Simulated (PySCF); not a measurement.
Isomers of C10H12, from PBE0-D3(BJ)/def2-SVP geometry optimisation, gas phase in PySCF. One conformer each, no zero-point energy, no frequencies.

Question: Which is lowest in electronic energy at this level?
A. `[CH2:1]=[C:2]([CH2:3][CH3:4])[c:5]1[cH:6][cH:7][cH:8][cH:9][cH:10]1` with C1–C2–C3–C4 -118°, C1–C2–C5–C6 37°: A = 2423, B = 939.2, C = 787.2 MHz, dipole 0.38 D
B. `[CH2:1]=[CH:2][c:3]1[cH:4][cH:5][cH:6][c:7]([CH2:8][CH3:9])[cH:10]1` with C1–C2–C3–C4 179°, C6–C7–C8–C9 -90°: A = 2062, B = 943.6, C = 683.5 MHz, dipole 0.49 D
C. `[CH2:1]=[CH:2][c:3]1[cH:4][cH:5][c:6]([CH3:7])[c:8]([CH3:9])[cH:10]1` with C1–C2–C3–C4 -2°: A = 2927, B = 858.3, C = 669.2 MHz, dipole 1.01 D

Answer: C. That is `Cc1c(ccc(C=C)c1)C`, 3.0 kcal/mol below the next.

```tsv
SMILES	mapped SMILES	E (Eh)	relative (kcal/mol)	relative (kJ/mol)	dipole (D)
C=Cc1ccc(C)c(C)c1	[CH2:1]=[CH:2][c:3]1[cH:4][cH:5][c:6]([CH3:7])[c:8]([CH3:9])[cH:10]1	-387.55489	0.0	0.0	1.01
C=Cc1cccc(CC)c1	[CH2:1]=[CH:2][c:3]1[cH:4][cH:5][cH:6][c:7]([CH2:8][CH3:9])[cH:10]1	-387.55014	3.0	12.5	0.49
C=C(CC)c1ccccc1	[CH2:1]=[C:2]([CH2:3][CH3:4])[c:5]1[cH:6][cH:7][cH:8][cH:9][cH:10]1	-387.54896	3.7	15.6	0.38
```

Timing: 3 timed runs behind this (PBE0-D3(BJ)/def2-SVP geometry optimisation; inputs of 22 atoms) took 83 s to 7.4 min of wall time each, on one thread (processor not recorded).
